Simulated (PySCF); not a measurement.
All values below come from PBE-D3(BJ)/def2-TZVPD // CAM-B3LYP-D3(BJ)/def2-TZVPD run with PySCF 2.14.0.

```python
import json, numpy as np
from pyscf import gto, dft
from fastk import lowrank_exchange
atoms = """
O      1.311870    -0.025690    -0.095780
Si    -0.300950    -0.257240    -0.038620
Br    -1.294560     1.328460     1.164730
H      1.673340     0.794410    -0.438470
H     -0.918860    -0.197960    -1.373840
H     -0.509750    -1.548070     0.625350
"""
def scf(charge, spin, dm0=None):
    mol = gto.M(atom=atoms, basis='def2-tzvpd', ecp={}, charge=charge, spin=spin, verbose=4, max_memory=1540)
    mf = dft.KS(mol, xc='pbe').density_fit(auxbasis="def2-universal-jkfit")
    mf.disp = 'd3bj'
    mf.grids.level = 3
    mf.conv_tol = 1e-8
    mf.max_cycle = 60
    mf.kernel(dm0)
    if not mf.converged:
        mf = mf.newton().run(mf.mo_coeff, mf.mo_occ).undo_soscf()
    return mf
mf = scf(0, 0)
lowrank_exchange(mf)  # same exchange matrices as the stock routine, built faster for response steps
e, occ = np.ravel(mf.mo_energy), np.ravel(mf.mo_occ)
ev = 27.211386245988
occupied, empty = np.sort(e[occ > 0]) * ev, np.sort(e[occ == 0]) * ev
print("highest occupied levels (eV):", np.round(occupied[-6:], 3))
print("lowest empty levels (eV):", np.round(empty[:6], 3))
res = dict(converged=bool(mf.converged), energy=mf.e_tot, dispersion=float(mf.get_dispersion()) if mf.do_disp() else 0.0, nlc=bool(mf.do_nlc()), nao=mf.mol.nao, cycles=mf.cycles,
           occupied=occupied[-8:].tolist(), empty=empty[:8].tolist(), dipole=mf.dip_moment().tolist(), s2=float(mf.spin_square()[0]),
           mulliken=mf.mulliken_pop(verbose=3)[1].tolist(), meta_lowdin=mf.mulliken_meta(verbose=3)[1].tolist())
mf.grids = dft.gen_grid.Grids(mf.mol).set(level=1).build()  # coarser grid for the response steps
res["stable_to_uks"] = bool(mf.stability(internal=False, external=True, return_status=True)[3])
for singlet, n in ((True, 6), (False, 3)):
    td = mf.TDA(); td.singlet = singlet; td.nstates = n; td.conv_tol = 1e-4; td.kernel(); td.analyze(verbose=3)
    res["singlets" if singlet else "triplets"] = dict(e=(td.e * ev).tolist(), converged=np.ravel(td.converged).tolist(), f=td.oscillator_strength().tolist() if singlet else None)
json.dump(res, open("result.json", "w"))
```

Output (fastk is a local helper that only speeds up exchange builds; the second block of atomic charges is the meta-Löwdin one):

```
nuclear repulsion = 238.654833188704
number of shells = 63
number of NR pGTOs = 269
number of NR cGTOs = 167
basis = def2-tzvpd
ecp = {}

******** <class 'pyscf.df.df_jk.DFRKS'> ********
method = DFRKS
initial guess = minao
damping factor = 0
level_shift factor = 0
DIIS = <class 'pyscf.scf.diis.CDIIS'>
diis_start_cycle = 1
diis_space = 8
diis_damp = 0
SCF conv_tol = 1e-08
SCF conv_tol_grad = None
SCF max_cycles = 60
direct_scf = False
XC library pyscf.dft.libxc version 7.1.2
    S. Lehtola, C. Steigemann, M. J. T. Oliveira, and M. A. L. Marques,  SoftwareX 7, 1–5 (2018)
XC functionals = pbe
    J. P. Perdew, K. Burke, and M. Ernzerhof,  Phys. Rev. Lett. 77, 3865 (1996)
    J. P. Perdew, K. Burke, and M. Ernzerhof,  Phys. Rev. Lett. 78, 1396 (1997)
    J. P. Perdew, K. Burke, and M. Ernzerhof,  Phys. Rev. Lett. 77, 3865 (1996)
    J. P. Perdew, K. Burke, and M. Ernzerhof,  Phys. Rev. Lett. 78, 1396 (1997)
radial grids:
    Treutler-Ahlrichs [JCP 102, 346 (1995); DOI:10.1063/1.469408] (M4) radial grids

becke partition: Becke, JCP 88, 2547 (1988); DOI:10.1063/1.454033
grids dens level: 3
symmetrized grids: False
small_rho_cutoff = 0
Initial guess from minao.
tot grids = 83112
Calc dispersion correction with DFTD3.
Parameters: xc=pbe, version=d3bj, atm=False
init E= -2939.28157459667
  HOMO = -0.298756227962417  LUMO = -0.0597010921674308  gap/eV = 6.50502
cycle= 1 E= -2940.06848074784  delta_E= -0.787  |g|= 0.905  |ddm|= 2.04
  HOMO = -0.131139625375675  LUMO = -0.0249738727788054  gap/eV = 2.88892
cycle= 2 E= -2939.33663973096  delta_E= 0.732  |g|= 2.06  |ddm|= 1.52
  HOMO = -0.24460774945733  LUMO = -0.0492732720418338  gap/eV = 5.31532
cycle= 3 E= -2940.18331806165  delta_E= -0.847  |g|= 0.224  |ddm|= 1.25
  HOMO = -0.268467939454944  LUMO = -0.0395614594561927  gap/eV = 6.22886
cycle= 4 E= -2940.19414340843  delta_E= -0.0108  |g|= 0.0541  |ddm|= 0.222
  HOMO = -0.261077671721845  LUMO = -0.0417807042765971  gap/eV = 5.96737
cycle= 5 E= -2940.19452248586  delta_E= -0.000379  |g|= 0.0449  |ddm|= 0.0875
  HOMO = -0.263125531902984  LUMO = -0.0403558733597313  gap/eV = 6.06187
cycle= 6 E= -2940.19502386717  delta_E= -0.000501  |g|= 0.00538  |ddm|= 0.0388
  HOMO = -0.262915387624576  LUMO = -0.0405248766280054  gap/eV = 6.05155
cycle= 7 E= -2940.19503056047  delta_E= -6.69e-06  |g|= 0.00163  |ddm|= 0.00467
  HOMO = -0.262862337833923  LUMO = -0.0405426079905175  gap/eV = 6.04963
cycle= 8 E= -2940.19503131267  delta_E= -7.52e-07  |g|= 0.000198  |ddm|= 0.00133
  HOMO = -0.262884274392103  LUMO = -0.040553500870828  gap/eV = 6.04993
cycle= 9 E= -2940.19503132413  delta_E= -1.15e-08  |g|= 3.72e-05  |ddm|= 0.000223
  HOMO = -0.262881889945832  LUMO = -0.0405508255996711  gap/eV = 6.04994
cycle= 10 E= -2940.19503132451  delta_E= -3.87e-10  |g|= 1.28e-05  |ddm|= 4.15e-05
  HOMO = -0.262882323387492  LUMO = -0.040551795038793  gap/eV = 6.04992
Extra cycle  E= -2940.19503132449  delta_E= 2.14e-11  |g|= 1.54e-05  |ddm|= 2.15e-05
converged SCF energy = -2940.19503132449
highest occupied levels (eV): [-9.866 -9.717 -8.632 -7.993 -7.368 -7.153]
lowest empty levels (eV): [-1.103 -0.793 -0.094  0.225  0.633  0.756]
Calc dispersion correction with DFTD3.
Parameters: xc=pbe, version=d3bj, atm=False
Dipole moment(X, Y, Z, Debye):  0.65751,  0.19100, -1.17589
 ** Mulliken atomic charges  **
charge of    0O =     -0.35332
charge of    1Si =      0.36850
charge of    2Br =     -0.23985
charge of    3H =      0.28744
charge of    4H =     -0.03087
charge of    5H =     -0.03191
 ** Mulliken atomic charges  **
charge of    0O =     -0.71793
charge of    1Si =      0.83717
charge of    2Br =     -0.27176
charge of    3H =      0.35614
charge of    4H =     -0.11167
charge of    5H =     -0.09195
tot grids = 26344
rhf_real2complex: lowest eigs of H = [0.578821   0.58069652 0.58128351]
<class 'pyscf.df.df_jk.DFRKS'> wavefunction is stable in the real -> complex stability analysis
rhf_external: lowest eigs of H = [0.21339038 0.21581466 0.21805419]
<class 'pyscf.df.df_jk.DFRKS'> wavefunction is stable in the RHF/RKS -> UHF/UKS stability analysis

******** <class 'pyscf.tdscf.rks.TDA'> for <class 'pyscf.df.df_jk.DFRKS'> ********
nstates = 6 singlet
deg_eia_thresh = 1.000e-03
wfnsym = None
conv_tol = 0.0001
eigh lindep = 1e-12
eigh level_shift = 0
eigh max_cycle = 100

Excitation energies (eV)
[6.08086269 6.44234313 6.50894666 6.77004172 6.99883629 7.09729146]

** Singlet excitation energies and oscillator strengths **
Excited State   1:      6.08086 eV    203.89 nm  f=0.0016
Excited State   2:      6.44234 eV    192.45 nm  f=0.0355
Excited State   3:      6.50895 eV    190.48 nm  f=0.0337
Excited State   4:      6.77004 eV    183.14 nm  f=0.0287
Excited State   5:      6.99884 eV    177.15 nm  f=0.0110
Excited State   6:      7.09729 eV    174.69 nm  f=0.0027

******** <class 'pyscf.tdscf.rks.TDA'> for <class 'pyscf.df.df_jk.DFRKS'> ********
nstates = 3 triplet
deg_eia_thresh = 1.000e-03
wfnsym = None
conv_tol = 0.0001
eigh lindep = 1e-12
eigh level_shift = 0
eigh max_cycle = 100

Excitation energies (eV)
[5.96001653 6.13053715 6.15404702]

** Triplet excitation energies and oscillator strengths **
Excited State   1:      5.96002 eV    208.03 nm  f=0.0000
Excited State   2:      6.13054 eV    202.24 nm  f=0.0000
Excited State   3:      6.15405 eV    201.47 nm  f=0.0000
```

Cost: roughly 80 core-seconds.
